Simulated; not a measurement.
Program: an electronic-structure code.

Input file:

```yaml
crystal:
  periodic: [false, false, false]
  atoms:
    - { symbol: "N", position_ang: [-1.580716, 1.032125, 0.378462] }
    - { symbol: Si, position_ang: [0.074173, 0.564883, 0.09912] }
    - { symbol: "N", position_ang: [0.44523, -0.653929, 1.28186] }
    - { symbol: Sb, position_ang: [0.668214, -0.483061, -2.239392] }
    - { symbol: H, position_ang: [-1.904577, 1.934297, 0.021251] }
    - { symbol: H, position_ang: [-2.316459, 0.324684, 0.303311] }
    - { symbol: H, position_ang: [0.818006, 1.8837, 0.15847] }
    - { symbol: H, position_ang: [1.211145, -1.306579, 1.104728] }
    - { symbol: H, position_ang: [0.366881, -0.425649, 2.277357] }
    - { symbol: H, position_ang: [2.246873, -0.916047, -1.655059] }
    - { symbol: H, position_ang: [0.036732, -2.011323, -1.709409] }
basis:
  gaussian: { orbitals: def2-SVP }
hamiltonian:
  xc: pbe
  dispersion: d4
neb:
  order_check: false
  images: 7
  f_tol: 0.03
  max_iterations: 8
  initial_path: idpp
  final_atoms:
    - { symbol: "N", position_ang: [-1.43602238, 0.39790319, 0.06943098] }
    - { symbol: Si, position_ang: [0.2931099, 0.43997337, 0.23881653] }
    - { symbol: "N", position_ang: [0.64509473, -0.21134716, 1.81546658] }
    - { symbol: Sb, position_ang: [1.26219344, -0.82324921, -1.85566524] }
    - { symbol: H, position_ang: [-1.84996866, 0.39710048, -0.86450488] }
    - { symbol: H, position_ang: [-2.01740538, 0.90858752, 0.74052895] }
    - { symbol: H, position_ang: [0.99019625, 1.78555796, 0.25896147] }
    - { symbol: H, position_ang: [1.54725148, 0.00368348, 2.24717623] }
    - { symbol: H, position_ang: [0.3537674, -1.16692345, 2.03797843] }
    - { symbol: H, position_ang: [-0.03681462, -1.97102136, -1.75849809] }
    - { symbol: H, position_ang: [0.31409986, 0.18283618, -2.90899197] }
  relax_end_points: true
```

Command:

```bash
$ dft run input.yaml --threads 2 --pin off --max-ram 3072MiB --backend cpu --events-out ev --progress --plain --runs-dir out
```

Question: What happens when this is run?

Answer: The program refused the input.

```
Error: invalid value for `basis.gaussian`: such a run doesn't read neb.relax_end_points; remove what it names
```

The PBE-D4/def2-SVP path search behind this (11 atoms in its input) lasted 0.03 s of wall time on 2 threads of Arm Neoverse V1. The host was shared, and the program was a development build.
